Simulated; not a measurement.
The numbers below are computed, except where a source is named.
The beryllium ion Be+, 3 electrons, occupied as 1s1.5 2s1 3s0.5 (fractional occupations, a model configuration).

Level of theory: scalar-relativistic Kohn-Sham, B86b exchange with PBE correlation, spin-polarised, spherical densities, finite nucleus; open shells are filled with parallel spins first; Fermi nuclear charge, rms radius 2.519 fm (a radial shooting solver on a logarithmic mesh with Libxc functionals).

Energy parts (eV):
part                    energy
total                 -329.110
kinetic                328.262
electron-nucleus      -714.711
Hartree                112.707
exchange-correlation   -55.368

Orbitals (lengths in bohr, moments of r in powers of bohr):
| orbital | occ. | eigenvalue (eV) | <r^2> | <r^4> |
|---|---|---|---|---|
| 1s up | 1 | -142.1087 | 0.2149 | 0.1218 |
| 1s down | 0.5 | -134.6180 | 0.2232 | 0.1313 |
| 2s up | 1 | -19.2457 | 4.559 | 36.05 |
| 3s up | 0.5 | -5.6752 | 33.42 | 1627 |

The highest occupied level is 3s up at -5.675 eV. Summed over all electrons, <r^2> = 21.59 bohr^2, which gives a Langevin (diamagnetic) susceptibility term of -17.1 x 10^-6 cm^3/mol. The spin density at the nucleus is 11.214 e/bohr^3 (1s 9.779, 2s 1.324, 3s 0.111). Spin moment in Bohr magnetons: 2. The density falls to 0.001 e/bohr^3 at r = 3.36 bohr.

Time and hardware: the calculation behind this took 0.19 s (wall time) on one thread of Arm Neoverse N1. The host was shared with other jobs.
